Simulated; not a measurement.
Species: Th XLIII. Configuration: [Kr] 4d10 4f2. Method: scalar-relativistic Kohn-Sham, PBE, spin-polarised, spherical densities, finite nucleus; open shells are filled with parallel spins first (spin-orbit coupling, left out, can overturn this in heavy ions); Fermi nuclear charge, rms radius 5.7848 fm; computed with a radial shooting solver on a logarithmic mesh with Libxc functionals.

Unscreened Slater integrals over Kohn-Sham orbitals (cm^-1). They are taken over the spin-up orbitals.

\begin{tabular}{lr}
integral & value \\ \hline
F0(4f,4f) & 638680 \\
F2(4f,4f) & 342520 \\
F4(4f,4f) & 224660 \\
F6(4f,4f) & 164760 \\
F0(4f,4d) & 607260 \\
F2(4f,4d) & 302900 \\
F4(4f,4d) & 196800 \\
G1(4f,4d) & 307970 \\
G3(4f,4d) & 213660 \\
G5(4f,4d) & 157370 \\
F0(4f,4p) & 608650 \\
F2(4f,4p) & 307490 \\
G2(4f,4p) & 242490 \\
G4(4f,4p) & 178570 \\
F0(4f,4s) & 626980 \\
G3(4f,4s) & 222150 \\
F0(4d,4d) & 590410 \\
F2(4d,4d) & 300910 \\
F4(4d,4d) & 204780 \\
F0(4d,4p) & 590970 \\
F2(4d,4p) & 302800 \\
G1(4d,4p) & 377410 \\
G3(4d,4p) & 241450 \\
F0(4d,4s) & 606060 \\
G2(4d,4s) & 302510 \\
F0(4p,4p) & 593130 \\
F2(4p,4p) & 308820 \\
F0(4p,4s) & 607980 \\
G1(4p,4s) & 408090 \\
F0(4s,4s) & 624680 \\
\end{tabular}

Derived for the open shells (J is the average intra-shell exchange parameter used in DFT+U). 4f: F4/F2 = 0.656, F6/F2 = 0.481, J = (286 F2 + 195 F4 + 250 F6)/6435 = 28430 cm^-1.

Timing: the calculation behind this took 0.21 s of wall time on one thread (processor not recorded).
